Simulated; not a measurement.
Results of a calculation; reference values are marked as such.
All-electron atom: Rg in [Rn] 5f14 6d10 7s1 (a chosen configuration; the ground configuration is not known). Code: a radial shooting solver on a logarithmic mesh with Libxc functionals. Model: scalar-relativistic Kohn-Sham, XLYP, spin-polarised, spherical densities, finite nucleus; open shells are filled with parallel spins first (spin-orbit coupling, left out, can overturn this in heavy ions); Fermi nuclear charge, rms radius 6.05 fm (estimated from 0.836 A^(1/3) + 0.57 fm).

Unscreened Slater integrals over Kohn-Sham orbitals (hartree). They are taken over the spin-up orbitals.

integral,value
"F0(6d,6d)",0.48663
"F2(6d,6d)",0.25150
"F4(6d,6d)",0.16594
"F0(6d,7s)",0.39540
"G2(6d,7s)",0.14290
"F0(6d,6p)",0.57583
"F2(6d,6p)",0.27132
"G1(6d,6p)",0.29794
"G3(6d,6p)",0.18672
"F0(6d,5f)",0.62339
"F2(6d,5f)",0.17479
"F4(6d,5f)",0.085082
"G1(6d,5f)",0.057717
"G3(6d,5f)",0.051721
"G5(6d,5f)",0.041693
"F0(7s,7s)",0.34991
"F0(7s,6p)",0.43198
"G1(7s,6p)",0.045710
"F0(7s,5f)",0.45126
"G3(7s,5f)",0.016929
"F0(6p,6p)",0.75019
"F2(6p,6p)",0.41053
"F0(6p,5f)",0.88101
"F2(6p,5f)",0.35574
"G2(6p,5f)",0.17151
"G4(6p,5f)",0.13671
"F0(5f,5f)",1.2360
"F2(5f,5f)",0.63006
"F4(5f,5f)",0.42024
"F6(5f,5f)",0.31240

Cost: the run behind this took 0.52 s on one thread (processor not recorded).
